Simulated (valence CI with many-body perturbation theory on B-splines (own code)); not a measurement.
**Forbidden lines of Md LXXXVIII**

Level of theory: valence CI with perturbative core correlation (CI+MBPT): four valence electrons over a frozen Dirac-Fock core [Ne], a basis of 11 s, 11 p, 9 d, 7 f, 5 g, 2 h, 1 i functions for each j, with the one-electron correlation potential Σ1, the two-electron term Σ2, the three-electron term Σ3, Breit, model QED; selected CI, second order for the rest (own B-spline code, finite nucleus).

The last digits are not significant, and no measured levels were compared; by estimate large intervals hold to a few tenths of a per cent, small ones and those within an open d or f shell to about a per cent.

Lines 1 to 20 of 20 in falling wavelength, among levels below 333.05 Ry, chosen from the decays that carry over 1 % of a level's rate. Wavelengths and rates use the calculated energies. Electric multipoles are in the length gauge, E1 and E2 with the static RPA response of the core. S is in atomic units (e²a₀⁴ for E2 and M2, e²a₀⁶ for E3), for M1 in squared Bohr magnetons. Weak lines are less certain than strong ones. Lines between different terms over intervals too small for the method are left out, as are lines whose strength nearly cancels.

Levels are named by their leading jj configuration (3d3/2^4 stands for four electrons in 3d with j = 3/2), which in mixed levels can hold well under half, so a name can repeat and another be missing. Letters in brackets count levels of one name in rising energy.

```
λ vac (Å)                           Upper                   Lower  Type   A (s⁻¹)  S (a.u.)
    7.657  (3s 3p1/2 3p3/2 3d5/2) J=4 [a]  (3s 3p1/2^2 3d5/2) J=3    M1  2.14e+10  3.21e+00
    7.543      (3s 3p1/2 3p3/2 3d3/2) J=0  (3s 3p1/2^2 3d3/2) J=1    M1  2.19e+10  3.49e-01
    7.530  (3s 3p1/2 3p3/2 3d3/2) J=1 [a]  (3s 3p1/2^2 3d3/2) J=1    M1  2.07e+10  9.82e-01
    7.502      (3s 3p1/2 3p3/2 3d5/2) J=5  (3s 3p1/2^2 3d5/2) J=3    E2  1.98e+09  4.62e-04
    7.441          (3s^2 3p3/2 3d5/2) J=4  (3s^2 3p1/2 3d5/2) J=3    M1  2.04e+10  2.81e+00
    7.441          (3s^2 3p3/2 3d5/2) J=4  (3s^2 3p1/2 3d5/2) J=3    E2  8.53e+08  1.56e-04
    7.426      (3s 3p1/2 3p3/2 3d3/2) J=4  (3s 3p1/2^2 3d3/2) J=2    E2  2.22e+09  4.02e-04
    7.424          (3s^2 3p3/2 3d5/2) J=4  (3s^2 3p1/2 3d5/2) J=2    E2  1.57e+09  2.84e-04
    7.386          (3s^2 3p1/2 3p3/2) J=1      (3s^2 3p1/2^2) J=0    M1  2.68e+10  1.20e+00
    7.352          (3s^2 3p3/2 3d5/2) J=2  (3s^2 3p1/2 3d5/2) J=2    M1  1.59e+10  1.17e+00
    7.332          (3s^2 3p1/2 3p3/2) J=2      (3s^2 3p1/2^2) J=0    E2  2.12e+09  2.01e-04
    7.328              (3s^2 3p3/2^2) J=2  (3s^2 3p1/2 3p3/2) J=2    M1  2.05e+10  1.49e+00
    7.328              (3s^2 3p3/2^2) J=2  (3s^2 3p1/2 3p3/2) J=2    E2  3.74e+09  3.53e-04
    7.276              (3s^2 3p3/2^2) J=2  (3s^2 3p1/2 3p3/2) J=1    M1  2.05e+10  1.46e+00
    7.276              (3s^2 3p3/2^2) J=2  (3s^2 3p1/2 3p3/2) J=1    E2  1.63e+09  1.48e-04
    7.200              (3s^2 3p3/2^2) J=0  (3s^2 3p1/2 3p3/2) J=2    E2  5.72e+09  9.88e-05
    7.149              (3s^2 3p3/2^2) J=0  (3s^2 3p1/2 3p3/2) J=1    M1  4.27e+10  5.79e-01
    5.409      (3s 3p1/2 3p3/2 3d3/2) J=4  (3s^2 3p1/2 3p3/2) J=2    E2  6.38e+09  2.38e-04
    5.360          (3s 3p1/2^2 3d3/2) J=2      (3s^2 3p1/2^2) J=0    E2  8.15e+09  1.61e-04
    4.613          (3s 3p1/2^2 3d5/2) J=2      (3s^2 3p1/2^2) J=0    E2  2.97e+10  2.77e-04
```

Cost: the run behind this took 3.5 min on one thread of Arm Neoverse V1. The host was shared with other jobs, which can slow a run.
